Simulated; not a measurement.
Calculated with an electronic-structure code (gas phase, PBE0-D4/def2-TZVP geometries, no zero-point term in ΔE). CBS: MP2 limit from def2 TZ/QZ plus the TZ coupled-cluster correction, frozen cores. Functionals use def2-TZVPP. One conformer a species, not always the lowest.

`O[SiH2][SiH](O)[SiH3]` + `BNC=C` → `C=C[SiH](O)[SiH2]O` + `BN[SiH3]`  (redistribution)

```tsv
level	ΔE (kJ/mol)
r2SCAN	-60.2
SCS-MP2/def2-TZVPP	-88.0
CCSD/def2-TZVPP	-80.5
HF/def2-QZVPP	-91.5
```

(1) What does CCSD(T)/CBS give? (Best estimate.)

Largest T1 diagnostic among the species: 0.013.

Answers

(1) The calculation gave: -78.7 kJ/mol. The listed levels differ from it by 18.5, -9.3, -1.8, -12.8 kJ/mol.

In def2-TZVPP, CCSD(T) changes the Hartree–Fock value by +11.8 kJ/mol (the triples alone add +2.3 kJ/mol) and MP2 changes it by +3.7 kJ/mol. From PBE to PBE0 (25 % exact exchange), in def2-TZVPP and without D4, ΔE moves by −9.5 kJ/mol.

CCSD(T)/CBS has its own doubt, a few kJ/mol and more with outer-core shells, so smaller differences from it don't rank the levels.

Wall-clock times of runs on species here: PBE0-D4/def2-TZVP vibrational analysis (2 runs), 32 to 56 s each. They ran on 4 threads of AMD EPYC 7R43 or Arm Neoverse V2. Shared hosts; development build.
